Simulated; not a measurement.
Ge(SiH3)Me3 (C₃H₁₂GeSi). The state is a singlet with charge 0. Geometry PBE0-D4/def2-SVP.

Cartesian coordinates in Å:
```
C -0.550 -1.900 0.314
C -0.527 0.415 -1.887
C -1.198 1.113 1.157
Ge -0.114 -0.019 -0.021
Si 2.207 0.361 0.404
H 3.064 -0.550 -0.422
H 2.539 0.118 1.845
H 2.593 1.772 0.077
H -1.620 -2.078 0.123
H -0.337 -2.174 1.358
H 0.033 -2.562 -0.343
H -1.595 0.239 -2.087
H 0.060 -0.210 -2.577
H -0.305 1.471 -2.104
H -0.982 2.178 0.988
H -0.999 0.883 2.214
H -2.268 0.943 0.962
```

LC-ωPBE has ω = 0.4 bohr⁻¹. HSE06 is defined as in plane-wave codes, on full-range PBE exchange. Another isomer (singlet) lies 0.42 eV lower at PBE0-D4/def2-TZVP; other spin states weren't run for this one.

Problem. Estimate the orbital energies around the gap (eV) with HF/def2-TZVP, PBE-D4/def2-SVP, PBE0-D4/def2-SVP, HSE06-D4/def2-TZVP, LC-ωPBE/def2-TZVP.

Solution. 
```csv
orbital,HF/def2-TZVP,PBE-D4/def2-SVP,PBE0-D4/def2-SVP,HSE06-D4/def2-TZVP,LC-ωPBE/def2-TZVP
HOMO−5,-14.59,-9.23,-10.79,-10.44,-13.77
HOMO−4,-12.92,-8.15,-9.54,-9.17,-12.46
HOMO−3,-12.92,-8.15,-9.54,-9.17,-12.46
HOMO−2,-11.29,-7.05,-8.34,-7.95,-11.04
HOMO−1,-11.29,-7.05,-8.34,-7.95,-11.04
HOMO,-10.03,-6.33,-7.47,-7.09,-10.02
LUMO,3.22,0.17,0.97,0.29,2.77
LUMO+1,3.60,0.17,0.97,0.30,2.80
LUMO+2,3.60,0.56,1.36,0.39,2.80
LUMO+3,4.04,0.91,1.84,0.79,3.22
LUMO+4,4.84,1.78,2.73,1.61,4.15
LUMO+5,5.00,2.03,2.90,1.88,4.35
```

Run times: 5 timed runs behind this (inputs of 17 atoms) needed 1.6 to 4.8 s of wall time each (median 3 s), on 4 threads of Arm Neoverse V1. For example: PBE-D4/def2-SVP single point, 1.6 s; PBE0-D4/def2-SVP single point, 2.3 s; LC-wPBE/def2-TZVP single point, 3.9 s. The times give a sense of scale, and aren't a controlled comparison. The hosts were shared, so the times are rough. The program was a development build.
